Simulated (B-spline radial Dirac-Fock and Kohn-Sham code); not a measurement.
## Form factor and incoherent scattering function of Fr⁵⁷⁺

System: francium as Fr⁵⁷⁺, [Ar] 3d10 4s2.

Level of theory: relativistic Hartree-Fock (Dirac-Fock) wave functions, averaged over the configuration; a B-spline atomic structure program. f₀ is the Fourier transform of the spherical electron density, S the Waller-Hartree incoherent function, and s = sin θ/λ.

```
s (Å⁻¹)      f₀       S
      0  30.000   0.000
   0.05  29.987   0.015
    0.1  29.947   0.061
   0.15  29.881   0.137
    0.2  29.789   0.241
   0.25  29.671   0.373
    0.3  29.529   0.531
   0.35  29.362   0.713
    0.4  29.171   0.918
   0.45  28.958   1.142
    0.5  28.723   1.384
    0.6  28.193   1.912
    0.7  27.589   2.483
    0.8  26.921   3.082
    0.9  26.199   3.696
      1  25.435   4.314
    1.1  24.637   4.930
    1.2  23.816   5.540
    1.4  22.136   6.740
    1.6  20.457   7.913
    1.8  18.824   9.062
      2  17.268  10.180
    2.5  13.817  12.766
      3  11.056  14.979
    3.5   8.960  16.871
      4   7.448  18.516
      5   5.693  21.170
      6   4.805  23.114
```

f₀ starts at the number of electrons, 30, and has fallen to half at s ≈ 2.33 Å⁻¹. The sum of ⟨r²⟩ over the electrons is 0.7212 bohr².

Values without a named source are computed, but for edge energies of neutral atoms, which are taken from tables.
